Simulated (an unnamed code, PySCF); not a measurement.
Constitutional and geometric isomers with formula C3H4S3. All species are isolated molecules in the gas phase. One relaxed conformer stands for each flexible species; it need not be the lowest. Strings in code marks are SMILES.

Quantity: electronic energy of isomers of C3H4S3 relative to `SC1=CCSS1` (H–S–C–S torsion 48°), in kcal/mol. The restricted reference of `S=C(S)/C=C/S`, `S=C1C[C@@H](S)S1`, `S=C1CS[C@@H]1S`, `S=CC(=S)CS` and `SC1=CCSS1` is unstable towards unrestricted orbitals.

Level 1: frozen-core CCSD(T)/cc-pVTZ // PBE-D3(BJ)/def2-TZVP (unnamed code)
Level 2: PBE-D3(BJ)/def2-TZVP (PySCF)
Level 3: frozen-core MP2/cc-pVTZ // PBE-D3(BJ)/def2-TZVP (unnamed code)
Level 4: HF/cc-pVTZ // PBE-D3(BJ)/def2-TZVP (unnamed code)

```tsv
species	level 1	level 2	level 3	level 4
`C1CC12SSS2`	25.8	24.8	25.4	26.7
`S=CC(=S)CS`	13.8	17.9	15.4	16.3
`S=C1CS[C@@H]1S` (S–C–S–H torsion 87°)	15.0	16.7	14.9	17.4
`SSC1=C[C@@H]1S`	45.8	42.6	46.1	43.7
`S=C(S)/C=C/S`	7.28	5.89	8.34	6.45
`S=C1C[C@@H](S)S1` (S–C–S–H torsion 58°)	4.95	4.28	4.76	6.58
`SSC1=C(S)C1`	44.1	39.5	43.7	42.4
`S=C=CC(S)S`	23.6	24.9	25.2	22.9
```
